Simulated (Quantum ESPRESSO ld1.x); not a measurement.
All-electron atom: the uranium ion U16+ in [Xe] 4f14 5d6 6s2 (not the ground configuration).

Method: Dirac Kohn-Sham, BLYP, spin-unpolarised, spherical densities, point nucleus; open shells fill j = l - 1/2 first; computed with ld1.x of Quantum ESPRESSO 7.5.

Energy parts (hartree):
total: -28001.99
kinetic: 34391.32
electron-nucleus: -71487.73
Hartree: 9562.47
exchange-correlation: -468.05

Orbitals (lengths in bohr, moments of r in powers of bohr; r(max) is where P^2 peaks):
orbital	occ.	eigenvalue (hartree)	r(max)	small-component weight
1s1/2	2	-4268.78	0.0081	1.28e-01
2s1/2	2	-806.592	0.049	3.01e-02
2p1/2	2	-778.001	0.035	3.02e-02
2p3/2	4	-637.215	0.044	2.55e-02
3s1/2	2	-212.096	0.137	1.03e-02
3p1/2	2	-199.152	0.127	1.03e-02
3p3/2	4	-166.692	0.144	8.90e-03
3d3/2	4	-146.290	0.112	8.79e-03
3d5/2	6	-139.706	0.116	8.45e-03
4s1/2	2	-62.3480	0.305	3.76e-03
4p1/2	2	-56.5230	0.301	3.65e-03
4p3/2	4	-48.0250	0.334	3.13e-03
4d3/2	4	-38.7729	0.323	2.92e-03
4d5/2	6	-37.2061	0.334	2.79e-03
4f5/2	6	-25.0508	0.282	2.46e-03
4f7/2	8	-24.6395	0.287	2.40e-03
5s1/2	2	-22.0692	0.628	1.27e-03
5p1/2	2	-19.7534	0.643	1.18e-03
5p3/2	4	-17.5773	0.713	1.02e-03
5d3/2	4	-14.0807	0.754	8.67e-04
5d5/2	2	-13.7208	0.773	8.35e-04
6s1/2	2	-10.5947	1.20	4.97e-04

The highest occupied level is 6s1/2 at -288.30 eV. The density falls to 0.001 e/bohr^3 at r = 2.25 bohr. Summed over all electrons, <r^2> = 17.12 bohr^2, which gives a Langevin (diamagnetic) susceptibility term of -13.6 x 10^-6 cm^3/mol.

Run time: the calculation behind this took 0.73 s on one thread (processor not recorded).
